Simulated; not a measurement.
Program: an electronic-structure code. Geometries: PBE0-D4/def2-TZVP. ΔE: electronic, gas phase. CCSD(T)/CBS adds triple-zeta CCSD(T) − MP2 to the extrapolated MP2 energy (def2 sets, frozen cores). This one scheme is used for every species. One conformer a species, not always the lowest.

Consider the ligand exchange at the Si–N bond: `BN[SiH2]O` + `CN[SiH3]` → `CN([SiH3])[SiH2]O` + `BN`.

`BN[SiH2]O`:

```xyz
10

B     0.976   -0.151    1.445
N     0.655   -0.464    0.119
Si   -0.861   -0.161   -0.680
O    -0.744    0.982   -1.854
H     0.149    0.384    2.128
H     2.062   -0.415    1.875
H     1.378   -0.909   -0.432
H    -1.292   -1.375   -1.407
H    -1.805    0.234    0.392
H    -0.519    1.874   -1.588
```

`CN[SiH3]`:

Cartesian coordinates in Å:
```
C 0.235 -1.093 -0.839
N -0.366 -0.448 0.309
Si -0.158 1.218 0.660
H -0.340 -1.975 -1.136
H 0.227 -0.406 -1.689
H 1.275 -1.404 -0.678
H -0.529 -1.071 1.084
H -0.579 2.010 -0.527
H 1.243 1.635 0.978
H -1.009 1.534 1.837
```

`CN([SiH3])[SiH2]O`:

Z-matrix (Å, degrees):
```
C
N 1 1.461
H 1 1.095 2 111.0
H 1 1.094 2 110.6 3 -118.7
H 1 1.096 2 112.4 3 120.6
Si 2 1.730 1 116.0 3 -47.9
Si 2 1.719 1 119.4 3 139.7
H 6 1.483 2 108.5 1 179.4
H 6 1.490 2 109.8 1 58.6
H 6 1.491 2 111.6 1 -59.9
O 7 1.648 2 116.0 1 84.5
H 7 1.477 2 108.4 1 -158.6
H 7 1.489 2 106.0 1 -36.3
H 11 0.958 7 118.2 2 -75.3
```

`BN`:

```xyz
6

B    -0.396   -0.523   -0.188
N     0.408    0.538    0.193
H     0.051   -1.633   -0.149
H    -1.517   -0.303   -0.545
H     0.097    1.495    0.186
H     1.358    0.427    0.504
```

| species | MP2/def2-QZVPP energy (Eh) |
| --- | --- |
| `BN[SiH2]O` | -447.36434 |
| `CN[SiH3]` | -385.95915 |
| `CN([SiH3])[SiH2]O` | -751.44765 |
| `BN` | -81.88281 |

**Question.** Work out ΔE.

**Answer.** ΔE = (-751.44765) + (-81.88281) − (-447.36434) − (-385.95915) = -0.00697 Eh = -18.3 kJ/mol. CCSD(T)/CBS gives -16.8 kJ/mol.

Largest T1 diagnostic among the species: 0.012.

In def2-TZVPP, CCSD(T) changes the Hartree–Fock value by −13.7 kJ/mol (the triples alone add −2.3 kJ/mol) and MP2 changes it by −14.8 kJ/mol. The D4 term adds −7.3 kJ/mol with B3LYP and −4.2 kJ/mol with PBE0; it sums over pairs of atoms, weighted by their polarisabilities, and B3LYP, whose exchange is more repulsive, gets the larger term.

B3LYP here is the variant with VWN-RPA as its local correlation; programs differ in this.

Wall-clock times of runs on species here (6 to 14 atoms): PBE0-D4/def2-TZVPP single point (4 runs), 0.65 to 10 s each on 2 threads, plus one NVIDIA H100 GPU for one of the runs; CCSD(T)/def2-QZVPP single point, 18 s on 2 threads; PBE0-D4/def2-TZVP relaxation (4 runs), 3.3 s to 1.9 min each on 2 threads, plus one NVIDIA H100 GPU for one of the runs; PBE0-D4/def2-TZVP vibrational analysis (3 runs), 9 s to 2.8 min each on 2 threads. They ran on AMD EPYC 7R13 or Arm Neoverse V2 (where recorded). Some hosts and some GPUs were shared with other jobs. The program was a development build.
